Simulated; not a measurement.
Bh III, 105 electrons, occupied as [Rn] 5f14 6d4 7s1.

All-electron calculation, scalar-relativistic Kohn-Sham, PBE, spin-polarised, spherical densities, point nucleus; open shells are filled with parallel spins first (spin-orbit coupling, left out, can overturn this in heavy ions). Program: a radial shooting solver on a logarithmic mesh with Libxc functionals.

Energy parts (hartree):
part                        energy
total                  -41568.2926
kinetic                 53654.9870
electron-nucleus      -109533.5514
Hartree                 14936.2736
exchange-correlation     -626.0017

Orbitals (lengths in bohr, moments of r in powers of bohr):
orbital  occ.  eigenvalue (hartree)       <r^4>   <1/r>
1s up       1             -6277.286   8.163e-08   169.8
1s down     1             -6277.286   8.163e-08   169.8
2s up       1             -1250.365  0.00001027   39.96
2s down     1             -1250.361  0.00001027   39.96
2p up       3             -963.7283  0.00001161   29.46
2p down     3             -963.7246  0.00001161   29.46
3s up       1             -330.9110   0.0003642   14.35
3s down     1             -330.9095   0.0003642   14.35
3p up       3             -254.0182   0.0005121   11.50
3p down     3             -254.0167   0.0005121   11.50
3d up       5             -203.7985   0.0004077   10.43
3d down     5             -203.7958   0.0004077   10.43
4s up       1             -92.32117    0.006890   6.273
4s down     1             -92.31777    0.006890   6.273
4p up       3             -67.44736     0.01077   5.191
4p down     3             -67.44423     0.01077   5.191
4d up       5             -48.31192     0.01312   4.661
4d down     5             -48.30819     0.01312   4.661
4f up       7             -29.86582     0.01240   4.312
4f down     7             -29.86232     0.01240   4.313
5s up       1             -23.16236      0.1044   2.942
5s down     1             -23.15435      0.1044   2.942
5p up       3             -15.03057      0.1873   2.433
5p down     3             -15.02367      0.1872   2.432
5d up       5              -8.23740      0.3383   2.063
5d down     5              -8.23037      0.3369   2.063
6s up       1              -4.31136       2.155   1.284
6s down     1              -4.27320       2.090   1.294
6p up       3              -2.31567       5.806  0.9775
6p down     3              -2.23761       5.530  0.9919
5f up       7              -2.01859       1.219   1.571
5f down     7              -1.99934       1.151   1.581
7s up       1              -0.88209       73.68  0.4997
6d up       4              -0.83634       31.68  0.6459
7s down     0              -0.76324       78.50  0.4918
6d down     0              -0.71769       32.37  0.6521
7p up       0              -0.52276       247.4  0.3662

The highest occupied level is 6d up at -22.758 eV. The density falls to 0.001 e/bohr^3 at r = 4.00 bohr. Spin moment in Bohr magnetons: 5. Summed over all electrons, <r^2> = 60.96 bohr^2, which gives a Langevin (diamagnetic) susceptibility term of -48.3 x 10^-6 cm^3/mol.

Run time: the run behind this needed 0.56 s on one thread (processor not recorded).
